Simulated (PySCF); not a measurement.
**[Tl(NC)2]− relaxed at several levels**

Computed with PySCF 2.14.0, def2-SVP on the ligands, density fitting, scalar-relativistic core potentials, no spin-orbit coupling, vacuum. Each row is relaxed at its own level from the same template. Distances are means of the shortest metal–ligand contacts, charges and spins Mulliken's; removal energies are rigid, with the ligand's formal charge and no counterpoise, so too large; for an anion taken off a cation in vacuum most of it is the attraction of opposite charges, and multiply charged cations can part far more cheaply with an electron moved from ligand to metal. Ligands: NC cyanide bound by N.

| level | basis on the metal | point group | M–NC (Å) | charge on M (e) | HOMO–LUMO gap (eV) | removal of one NC (eV) | strongest infrared band, degenerate modes summed (cm⁻¹) | unstable modes (below −25 cm⁻¹) |
| --- | --- | --- | --- | --- | --- | --- | --- | --- |
| r2SCAN | def2-SVP with ECP60 | C2v | 2.406 | 0.32 | 3.66 | 2.09 | – | not given |

Q: What does the calculation give for B3LYP, def2-SVP with ECP60?

A: point group: C2v, M–NC (Å): 2.432, charge on M (e): 0.30, HOMO–LUMO gap (eV): 4.55, removal of one NC (eV): 2.02, strongest infrared band, degenerate modes summed (cm⁻¹): 2162, unstable modes (below −25 cm⁻¹): 0.
```xyz
5

Tl    1.3562   -0.0944    0.0000
N    -0.2310    0.0161    1.8394
C    -0.6283    0.0437    2.9498
N    -0.2310    0.0161   -1.8394
C    -0.6283    0.0437   -2.9498
```

Moved off a saddle point of the template and relaxed again: B3LYP, r2SCAN. One start shape was tried for each, so a minimum needn't be the lowest isomer.

Timing: 7 timed runs behind this (inputs of 5 atoms) needed 0.4 to 70 s of wall time each (median 14 s), on 2 threads of Arm Neoverse V1. The hosts were shared, so the times are rough.
